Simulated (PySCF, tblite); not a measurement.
Isomers of C5H8NOSi (doublet state), one GFN2-xTB conformer each. Single-point energies are computed at B3LYP/pcH-1 (PySCF, gas phase, no added dispersion term), electronic only. GFN2-xTB treats the open shell by occupation alone, and not every SCF solution was tested for stability.

```
                  SMILES  GFN2-xTB relative energy (kJ/mol)
N#C[C@@H]1CC[CH][Si@H]1O                               48.2
      N#C[C]1CCC[Si@H]1O                                0.0
N#C[C@@H]1C[CH]C[Si@H]1O                               64.2
      N#C[C@H]1CCC[Si]1O                               11.4
```

Conformers: `[N:1]#[C:2][C@@H:3]1[CH2:4][CH2:5][CH:6][Si@H:7]1[OH:8]` (doublet state) with C6–Si7–O8–H 48°, C2–C3–C4–C5 -164°, C3–C4–C5–C6 35°, C4–C5–C6–Si7 -11°, C5–C6–Si7–O8 -132°; `[N:1]#[C:2][C:3]1[CH2:4][CH2:5][CH2:6][Si@H:7]1[OH:8]` (doublet state) with C6–Si7–O8–H 164°, C2–C3–C4–C5 157°, C3–C4–C5–C6 42°, C4–C5–C6–Si7 -38°, C5–C6–Si7–O8 -97°; `[N:1]#[C:2][C@@H:3]1[CH2:4][CH:5][CH2:6][Si@H:7]1[OH:8]` (doublet state) with C6–Si7–O8–H -77°, C2–C3–C4–C5 -94°, C3–C4–C5–C6 -44°, C4–C5–C6–Si7 39°, C5–C6–Si7–O8 -126°; `[N:1]#[C:2][C@H:3]1[CH2:4][CH2:5][CH2:6][Si:7]1[OH:8]` (doublet state) with C6–Si7–O8–H 77°, C2–C3–C4–C5 75°, C3–C4–C5–C6 53°, C4–C5–C6–Si7 -39°, C5–C6–Si7–O8 -103°.

Task: What does B3LYP/pcH-1 give for the same structures?

Result: 
| SMILES | B3LYP/pcH-1 E (Eh) | B3LYP/pcH-1 (kJ/mol) | GFN2-xTB (kJ/mol) | point group |
| --- | --- | --- | --- | --- |
| N#C[C]1CCC[Si@H]1O | -614.85060 | 0.0 | 0.0 | C1 |
| N#C[C@H]1CCC[Si]1O | -614.84377 | 17.9 | 11.4 | C1 |
| N#C[C@@H]1CC[CH][Si@H]1O | -614.83268 | 47.0 | 48.2 | C1 |
| N#C[C@@H]1C[CH]C[Si@H]1O | -614.82835 | 58.4 | 64.2 | C1 |

Both levels put the same isomer lowest; measured from each level's own lowest isomer, the values differ by up to 6.5 kJ/mol (N#C[C@H]1CCC[Si]1O: 11.4 against 17.9). Neighbours under 21 kJ/mol apart (N#C[C]1CCC[Si@H]1O and N#C[C@H]1CCC[Si]1O; N#C[C@@H]1CC[CH][Si@H]1O and N#C[C@@H]1C[CH]C[Si@H]1O) can change places with a better method, another conformer or zero-point energy.

Task: What happens when harmonic zero-point energies from GFN2-xTB frequencies are added?

Result: 
```json
{"SMILES": "N#C[C]1CCC[Si@H]1O", "ZPE (kJ/mol)": "311.2", "electronic (kJ/mol)": "0.0", "with ZPE (kJ/mol)": "0.0"}
{"SMILES": "N#C[C@H]1CCC[Si]1O", "ZPE (kJ/mol)": "322.0", "electronic (kJ/mol)": "17.9", "with ZPE (kJ/mol)": "28.7"}
{"SMILES": "N#C[C@@H]1CC[CH][Si@H]1O", "ZPE (kJ/mol)": "308.5", "electronic (kJ/mol)": "47.0", "with ZPE (kJ/mol)": "44.2"}
{"SMILES": "N#C[C@@H]1C[CH]C[Si@H]1O", "ZPE (kJ/mol)": "305.8", "electronic (kJ/mol)": "58.4", "with ZPE (kJ/mol)": "52.9"}
```

The zero-point energies span 16.2 kJ/mol. The order is unchanged.

Task: As an exercise, what shares would exp(−E/RT) give at 2000 K from these electronic energies alone (no entropy, no degeneracies)?

Result: RT = 16.629 kJ/mol: N#C[C]1CCC[Si@H]1O 70.0 %, N#C[C@H]1CCC[Si]1O 23.8 %, N#C[C@@H]1CC[CH][Si@H]1O 4.1 %, N#C[C@@H]1C[CH]C[Si@H]1O 2.1 %.

Wall times with 16 atoms in the input: PySCF (4 runs), 88 s to 2.8 min each. They ran on one thread of Arm Neoverse N1 or Arm Neoverse V2. Each time covers all that its run computed. The hosts were shared with other jobs.
